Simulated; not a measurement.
AlMe2(PH2) (C2H8AlP). Charge 0, multiplicity 1. Geometry r2SCAN-D4/def2-SVP.

| atom | x (Å) | y (Å) | z (Å) |
| --- | --- | --- | --- |
| Al1 | -0.0781 | 0.0843 | 0.0994 |
| C2 | 1.4184 | -0.9867 | 0.7699 |
| H3 | 1.8011 | -0.5677 | 1.7187 |
| H4 | 2.2681 | -1.0320 | 0.0685 |
| H5 | 1.1182 | -2.0240 | 0.9993 |
| C6 | 0.0651 | 1.1465 | -1.5388 |
| H7 | 0.3074 | 0.5071 | -2.4069 |
| H8 | 0.8997 | 1.8667 | -1.4544 |
| H9 | -0.8414 | 1.7195 | -1.7914 |
| P10 | -1.9985 | 0.2621 | 1.4271 |
| H11 | -2.9129 | 0.1476 | 0.3346 |
| H12 | -2.0471 | -1.1234 | 1.7739 |

LC-ωPBE has ω = 0.4 bohr⁻¹.

**Question.** Estimate the orbital energies around the gap (eV) with PBE-D4/def2-SVP, PBE0-D4/def2-SVP, PBE0-D4/def2-TZVP, LC-ωPBE/def2-TZVP, ωB97M-V/def2-TZVP.

**Answer.** 
```json
{"orbital": "HOMO−13", "PBE-D4/def2-SVP": "-68.63", "PBE0-D4/def2-SVP": "-73.45", "PBE0-D4/def2-TZVP": "-73.25", "LC-ωPBE/def2-TZVP": "-74.47", "ωB97M-V/def2-TZVP": "-75.86"}
{"orbital": "HOMO−12", "PBE-D4/def2-SVP": "-68.57", "PBE0-D4/def2-SVP": "-73.40", "PBE0-D4/def2-TZVP": "-73.20", "LC-ωPBE/def2-TZVP": "-74.41", "ωB97M-V/def2-TZVP": "-75.81"}
{"orbital": "HOMO−11", "PBE-D4/def2-SVP": "-16.50", "PBE0-D4/def2-SVP": "-18.85", "PBE0-D4/def2-TZVP": "-19.07", "LC-ωPBE/def2-TZVP": "-22.52", "ωB97M-V/def2-TZVP": "-21.74"}
{"orbital": "HOMO−10", "PBE-D4/def2-SVP": "-16.24", "PBE0-D4/def2-SVP": "-18.57", "PBE0-D4/def2-TZVP": "-18.79", "LC-ωPBE/def2-TZVP": "-22.18", "ωB97M-V/def2-TZVP": "-21.44"}
{"orbital": "HOMO−9", "PBE-D4/def2-SVP": "-15.12", "PBE0-D4/def2-SVP": "-17.18", "PBE0-D4/def2-TZVP": "-17.20", "LC-ωPBE/def2-TZVP": "-20.74", "ωB97M-V/def2-TZVP": "-19.86"}
{"orbital": "HOMO−8", "PBE-D4/def2-SVP": "-9.53", "PBE0-D4/def2-SVP": "-11.09", "PBE0-D4/def2-TZVP": "-11.14", "LC-ωPBE/def2-TZVP": "-14.13", "ωB97M-V/def2-TZVP": "-13.57"}
{"orbital": "HOMO−7", "PBE-D4/def2-SVP": "-9.46", "PBE0-D4/def2-SVP": "-10.99", "PBE0-D4/def2-TZVP": "-11.04", "LC-ωPBE/def2-TZVP": "-14.02", "ωB97M-V/def2-TZVP": "-13.46"}
{"orbital": "HOMO−6", "PBE-D4/def2-SVP": "-9.40", "PBE0-D4/def2-SVP": "-10.91", "PBE0-D4/def2-TZVP": "-10.95", "LC-ωPBE/def2-TZVP": "-13.91", "ωB97M-V/def2-TZVP": "-13.34"}
{"orbital": "HOMO−5", "PBE-D4/def2-SVP": "-9.27", "PBE0-D4/def2-SVP": "-10.80", "PBE0-D4/def2-TZVP": "-10.85", "LC-ωPBE/def2-TZVP": "-13.80", "ωB97M-V/def2-TZVP": "-13.24"}
{"orbital": "HOMO−4", "PBE-D4/def2-SVP": "-9.10", "PBE0-D4/def2-SVP": "-10.57", "PBE0-D4/def2-TZVP": "-10.60", "LC-ωPBE/def2-TZVP": "-13.66", "ωB97M-V/def2-TZVP": "-13.07"}
{"orbital": "HOMO−3", "PBE-D4/def2-SVP": "-9.02", "PBE0-D4/def2-SVP": "-10.45", "PBE0-D4/def2-TZVP": "-10.48", "LC-ωPBE/def2-TZVP": "-13.32", "ωB97M-V/def2-TZVP": "-12.74"}
{"orbital": "HOMO−2", "PBE-D4/def2-SVP": "-7.21", "PBE0-D4/def2-SVP": "-8.45", "PBE0-D4/def2-TZVP": "-8.50", "LC-ωPBE/def2-TZVP": "-11.19", "ωB97M-V/def2-TZVP": "-10.68"}
{"orbital": "HOMO−1", "PBE-D4/def2-SVP": "-6.56", "PBE0-D4/def2-SVP": "-7.89", "PBE0-D4/def2-TZVP": "-7.90", "LC-ωPBE/def2-TZVP": "-10.68", "ωB97M-V/def2-TZVP": "-10.14"}
{"orbital": "HOMO", "PBE-D4/def2-SVP": "-5.67", "PBE0-D4/def2-SVP": "-6.77", "PBE0-D4/def2-TZVP": "-6.83", "LC-ωPBE/def2-TZVP": "-9.40", "ωB97M-V/def2-TZVP": "-8.88"}
{"orbital": "LUMO", "PBE-D4/def2-SVP": "-1.51", "PBE0-D4/def2-SVP": "-0.77", "PBE0-D4/def2-TZVP": "-0.82", "LC-ωPBE/def2-TZVP": "1.19", "ωB97M-V/def2-TZVP": "0.78"}
{"orbital": "LUMO+1", "PBE-D4/def2-SVP": "-0.27", "PBE0-D4/def2-SVP": "0.48", "PBE0-D4/def2-TZVP": "0.14", "LC-ωPBE/def2-TZVP": "2.11", "ωB97M-V/def2-TZVP": "1.45"}
{"orbital": "LUMO+2", "PBE-D4/def2-SVP": "0.08", "PBE0-D4/def2-SVP": "0.97", "PBE0-D4/def2-TZVP": "0.53", "LC-ωPBE/def2-TZVP": "2.73", "ωB97M-V/def2-TZVP": "2.27"}
{"orbital": "LUMO+3", "PBE-D4/def2-SVP": "1.02", "PBE0-D4/def2-SVP": "1.93", "PBE0-D4/def2-TZVP": "1.38", "LC-ωPBE/def2-TZVP": "3.46", "ωB97M-V/def2-TZVP": "2.85"}
{"orbital": "LUMO+4", "PBE-D4/def2-SVP": "1.46", "PBE0-D4/def2-SVP": "2.30", "PBE0-D4/def2-TZVP": "1.60", "LC-ωPBE/def2-TZVP": "3.59", "ωB97M-V/def2-TZVP": "3.02"}
{"orbital": "LUMO+5", "PBE-D4/def2-SVP": "1.50", "PBE0-D4/def2-SVP": "2.36", "PBE0-D4/def2-TZVP": "1.68", "LC-ωPBE/def2-TZVP": "3.78", "ωB97M-V/def2-TZVP": "3.30"}
```

Wall time of the runs with 12 atoms in the input: PBE-D4/def2-SVP single point, 0.9 s; PBE0-D4/def2-SVP single point, 1 s; LC-wPBE/def2-TZVP single point, 2 s; PBE0-D4/def2-TZVP single point, 2.3 s; wB97M-V/def2-TZVP single point, 8 s. They ran on 4 threads of Arm Neoverse V1. Launch command: `dft run in.yaml --threads 4 --pin off --events-out ev --progress --plain --max-ram 3916MiB`. The times give a sense of scale, and aren't a controlled comparison. The hosts were shared with other jobs. The program was a development build.
